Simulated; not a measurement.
Start from `BSC=C` and change one atom or group to get `C=CSC[SiH3]`.

PBE0-D4/def2-TZVP geometries, multiplicity 1. Each molecule was computed in one conformer, which needn't be the lowest.

```
                                          property  `BSC=C`
               LUMO energy (B3LYP/def2-TZVPP) / eV    -1.56
             LUMO energy (ωB97M-V/def2-TZVPP) / eV     0.58
  size of the dipole moment (B3LYP/def2-TZVPP) / D     1.28
           HOMO–LUMO gap (ωB97M-V/def2-TZVPP) / eV     9.92
size of the dipole moment (ωB97M-V/def2-TZVPP) / D     1.26
                 LUMO energy (PBE/def2-TZVPP) / eV    -2.31
```

(1) Give the same properties after the change, and the shifts. (An estimate is asked.)

Results:

(1) Computed: 
```csv
property,`C=CSC[SiH3]`,shift
LUMO energy (B3LYP/def2-TZVPP) / eV,-0.42,1.14
LUMO energy (ωB97M-V/def2-TZVPP) / eV,1.74,1.16
size of the dipole moment (B3LYP/def2-TZVPP) / D,1.17,-0.11
HOMO–LUMO gap (ωB97M-V/def2-TZVPP) / eV,10.01,0.09
size of the dipole moment (ωB97M-V/def2-TZVPP) / D,1.16,-0.10
LUMO energy (PBE/def2-TZVPP) / eV,-1.16,1.15
```

With PBE0 the HOMO rises by 1.09 eV and the LUMO rises by 1.16 eV, so the gap widens by about 0.07 eV. PBE moves the HOMO by 1.16 eV and ωB97M-V by 1.07 eV. Dipoles are sizes alone; their direction can turn.

B3LYP here is the variant with VWN-RPA as its local correlation; programs differ in this.

Positive LUMOs are unbound, so they and the gaps depend on the basis.

Wall-clock times of runs on species here (9 to 13 atoms): PBE0-D4/def2-TZVPP single point (2 runs), 2.5 to 2.6 s each on 2 to 4 threads; B97M-V/def2-TZVPP single point, 7 s on 2 threads; PBE0-D4/def2-TZVP relaxation (2 runs), 20 to 27 s each on 2 to 4 threads; PBE0-D4/def2-TZVP vibrational analysis, 1.8 min on 2 threads. They ran on AMD EPYC 7B13 or Intel Xeon 6975P-C. The hosts were shared, so the times are rough. The program was a development build.
